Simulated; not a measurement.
All-electron atom: Po I in [Hg] 6p4 (the NIST ground configuration). Calculated with a radial shooting solver on a logarithmic mesh with Libxc functionals: Dirac Kohn-Sham, PBE, spin-unpolarised, spherical densities, point nucleus; open shells are shared between the two j in proportion to 2j + 1.

Unscreened Slater integrals over Kohn-Sham orbitals (cm^-1). Large and small components are both included.

integral,value
"F0(6p3/2,6p3/2)",67286
"F2(6p3/2,6p3/2)",35619
"F0(6p3/2,6p1/2)",71986
"G2(6p3/2,6p1/2)",36743
"F0(6p3/2,6s1/2)",77478
"G1(6p3/2,6s1/2)",43227
"F0(6p3/2,5d5/2)",84949
"F2(6p3/2,5d5/2)",24066
"G1(6p3/2,5d5/2)",8168.0
"G3(6p3/2,5d5/2)",7074.9
"F0(6p1/2,6p1/2)",78060
"F0(6p1/2,6s1/2)",85527
"G1(6p1/2,6s1/2)",55924
"F0(6p1/2,5d5/2)",96651
"G3(6p1/2,5d5/2)",11643
"F0(6s1/2,6s1/2)",96055
"F0(6s1/2,5d5/2)",114230
"G2(6s1/2,5d5/2)",23328
"F0(5d5/2,5d5/2)",166010
"F2(5d5/2,5d5/2)",87035
"F4(5d5/2,5d5/2)",58343

The calculation behind this took 0.29 s (wall time) on one thread of Intel Xeon Platinum 8259CL. The host was shared, so the time is rough.
